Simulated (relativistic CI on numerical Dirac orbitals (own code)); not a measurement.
## What each ingredient does to the levels of U¹⁷⁺

Base calculation: Dirac-Coulomb-Breit CI, KLI orbitals optimised for each configuration, a model potential for QED, unscaled Slater integrals.

CI space (outside the closed core [Kr] 4d10): 4f14.5s2.5p6.5d7, 4f14.5s2.5p6.5d6.5f, 4f14.5s2.5p5.5d8, 4f14.5s2.5p6.5d6.6s, 4f14.5s2.5p4.5d9, 4f14.5s2.5p6.5d6.5g, 4f14.5s2.5p6.5d6.6p, 4f14.5s.5p6.5d8, 4f14.5s2.5p6.5d5.6s2, 4f14.5s2.5p6.5d5.5f.6s, 4f14.5s2.5p6.5d6.6d, 4f14.5s2.5p6.5d5.6p2, 4f14.5p6.5d9, 4f14.5s2.5p6.5d6.7s, 4f14.5s.5p5.5d9, 4f13.5s2.5p6.5d8. Levels of other configurations are missing.

The lowest level and the first level of each name with at least 55 % of one term (blank where a level has no safe partner in the second run):

| Level | Base (cm⁻¹) | Shift (cm⁻¹) |
| --- | --- | --- |
| 4f14.5s2.5p6.5d7 4F_9/2 | 0 | 0 |
| 4f14.5s2.5p6.5d7 4F_7/2 | 67793 | 0 |
| 4f14.5s2.5p6.5d7 4P_5/2 | 85732 | +7 |
| 4f14.5s2.5p6.5d7 2H_11/2 | 98797 | +2 |
| 4f14.5s2.5p6.5d7 2F_5/2 | 113837 | +13 |
| 4f14.5s2.5p6.5d7 2D_3/2 | 140493 | +15 |
| 4f14.5s2.5p6.5d7 4F_5/2 | 150422 | +2 |
| 4f14.5s2.5p6.5d6.6s 6D_7/2 | 791414 | +7908 |
| 4f14.5s2.5p6.5d6.6s 4H_13/2 | 817439 | +7908 |
| 4f14.5s2.5p5.5d8 4G°_11/2 | 845683 | +1028 |
| 4f14.5s2.5p6.5d6.6s 2F_5/2 | 865845 | +7911 |

At this charge energies of transitions that change n are usually good to better than 1 %, and those within a shell (Δn = 0) to a few per cent. Terms inside the open d or f shell come out too wide with unscaled integrals, by 10 to 20 % near the neutral atom and by less at high charge.

Question: One thing was changed in a second run, which moved the levels as shown. Which?
A. QED terms removed
B. P86 correlation estimate
C. Breit term removed
D. configuration mixing switched off

Answer: B. P86 correlation estimate. A correlation estimate moves all levels of a configuration together before mixing; mixed levels move by a weighted share.

LS names give the leading component of a level, which can be under half, so a name can repeat, a term be missing and a line seem to break the LS rules.

Run times: of two timed runs behind this, the shorter took 1.7 s of wall time and the longer 1.8 s, on one thread (processor not recorded).
